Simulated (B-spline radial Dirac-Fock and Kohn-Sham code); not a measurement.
**Electron momentum distribution of Pu⁷¹⁺: Compton profiles**

System: plutonium as Pu⁷¹⁺ in the configuration [Ar] 3d5.

Level of theory: the impulse approximation on relativistic Hartree-Fock (Dirac-Fock) wave functions, averaged over the configuration; an atomic code on a B-spline grid. pz is in atomic units of momentum; subshell profiles are per electron, for a selection of subshells; open shells are spread over both j values by their weights.

```
 pz   J total   J 3s1/2   J 3p1/2   J 3p3/2   J 3d5/2
  0    0.5676    0.0531    0.0311    0.0344    0.0228
  1    0.5660    0.0524    0.0311    0.0344    0.0228
1.2    0.5653    0.0521    0.0311    0.0344    0.0228
1.4    0.5644    0.0517    0.0311    0.0344    0.0228
1.6    0.5634    0.0513    0.0311    0.0344    0.0228
1.8    0.5623    0.0508    0.0311    0.0344    0.0228
  2    0.5611    0.0502    0.0311    0.0343    0.0228
2.5    0.5574    0.0487    0.0311    0.0343    0.0228
  3    0.5528    0.0468    0.0310    0.0342    0.0228
  4    0.5413    0.0425    0.0308    0.0339    0.0228
  5    0.5266    0.0375    0.0304    0.0332    0.0228
  7    0.4883    0.0271    0.0288    0.0307    0.0226
 10    0.4150    0.0142    0.0240    0.0240    0.0218
 15    0.2884   0.00526    0.0131    0.0110    0.0178
 20    0.1948   0.00452   0.00527   0.00378    0.0119
 30   0.09795   0.00275   0.00132   0.00172   0.00363
 40   0.05372  0.000786   0.00123   0.00143  0.000942
 60   0.01951  0.000147  0.000600  0.000433  7.46e-05
100  0.004846  9.66e-05  8.74e-05  3.34e-05  1.49e-06
```

J(0) = 0.5676. The 3p3/2 subshell gives the largest part, 24 %.

Mean momentum ⟨p⟩ by subshell (a.u.): 1s1/2 116, 2s1/2 41.5, 2p1/2 53.6, 2p3/2 42.7, 3s1/2 21.6, 3p1/2 25.5, 3p3/2 22.4, 3d3/2 26.6, 3d5/2 25.7.

Values without a named source are computed, but for edge energies of neutral atoms, which are taken from tables.
